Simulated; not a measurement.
A set of 12 reactions (substitution), with CCSD(T)/CBS values in kJ/mol:

```tsv
reaction	ΔE
`OCC(O)(F)F` + H₂Te → `OC[TeH]` + `OC(F)F`	19.4
`NC(F)(F)O[SiH3]` + `N[SiH3]` → `NC(F)(F)N[SiH3]` + `O[SiH3]`	-13.0
`[NH2][Al]([OH])[CH]=O` + `CBO` → `CBOC=O` + `[NH2][AlH][OH]`	-16.7
`F[SiH2]C=S` + `[NH2][InH2]` → `S=C[NH][InH2]` + `F[SiH3]`	-38.3
`B/C=C/CO` + `O[SiH3]` → `B/C=C/O[SiH3]` + CH₃OH	24.9
`COCCOC=O` + `N=C=N` → `COCN=C=N` + `COC=O`	21.2
`CCC=S` + H₂S → `S=CS` + `CC`	-9.0
`FCC[SiH2]Cl` + CH₃NH₂ → `CNC[SiH2]Cl` + `CF`	51.1
`OBSCO` + `N[SiH3]` → `OCN[SiH3]` + `OBS`	5.6
`CCCCS` + `SS` → `CCSS` + `CCS`	-8.5
`C#[C][Ge]([F])([F])[Cl]` + CH₃OH → `C#COC` + `[F][GeH]([F])[Cl]`	98.3
`FCC[SiH2]Cl` + `C=N` → `C=NCF` + `C[SiH2]Cl`	-13.0
```

Computed with an electronic-structure code on PBE0-D4/def2-TZVP structures; ΔE is electronic, products minus reactants. CBS: MP2 limit from def2 TZ/QZ plus the TZ coupled-cluster correction, frozen cores. This one scheme is used for every species. Double bonds are as drawn, so ΔE can hold a change between cis and trans. Functionals use def2-TZVPP. B3LYP here is the variant with VWN-RPA as its local correlation; programs differ in this. Elements past krypton have def2 core potentials. For Ge, In, Te outer-core shells are correlated without core-valence functions, which leaves a few kJ/mol of doubt a bond. Scalar relativity is left out up to krypton. Each species was taken in one conformer, which may not be the lowest.

Give the mean, mean absolute and largest difference (level minus CCSD(T)/CBS, kJ/mol) for: PBE-D4, B3LYP-D4, B2PLYP, PBE, r2SCAN, PBE0, B3LYP, CCSD(T)/def2-TZVPP, HF/def2-QZVPP, MP2/def2-QZVPP, SCS-MP2/def2-QZVPP, HF/CBS(def2), MP2/CBS(def2), CCSD/CBS(def2). (An estimate is asked.)

Computed: 
```csv
level,mean,mean absolute,largest
PBE-D4,-9.3,9.5,-26.8
B3LYP-D4,-7.1,7.5,-20.0
B2PLYP,-5.1,5.6,-11.7
PBE,-9.5,9.8,-28.8
r2SCAN,-7.4,8.8,-19.5
PBE0,-6.8,7.4,-22.7
B3LYP,-7.4,8.3,-23.4
CCSD(T)/def2-TZVPP,-0.2,2.3,5.6
HF/def2-QZVPP,-3.1,10.7,-20.3
MP2/def2-QZVPP,-1.8,2.9,-5.3
SCS-MP2/def2-QZVPP,-1.4,1.9,-4.6
HF/CBS(def2),-3.1,10.8,-20.3
MP2/CBS(def2),-1.6,3.3,-7.3
CCSD/CBS(def2),0.9,1.4,3.9
```

The largest T1 diagnostic in the set is 0.018, for `S=C[NH][InH2]` (customary mark 0.02).

CCSD(T)/CBS is a level of theory with its own doubt, and the functionals carry their triple-zeta basis error, so these figures describe this set and don't rank the functionals.

Wall times of runs on species here (3 to 15 atoms): PBE-D4/def2-TZVPP single point (44 runs), 0.2 to 7.5 s each on 2 to 4 threads, plus one NVIDIA H100 GPU for one of the runs; B3LYP-D4/def2-TZVPP single point (44 runs), 0.25 to 14 s each on 2 to 4 threads, plus one NVIDIA H100 GPU for one of the runs; CCSD(T)/def2-QZVPP single point (12 runs), 3 s to 4.8 min each on 2 to 4 threads, plus one NVIDIA H100 GPU for 2 of the runs; PBE0-D4/def2-TZVP vibrational analysis (34 runs), 1.5 s to 4.7 min each on 2 to 4 threads. They ran on various AMD EPYC, Arm Neoverse and Intel Xeon processors (where recorded). Some hosts and some GPUs were shared, so the times are rough. The program was a development build.
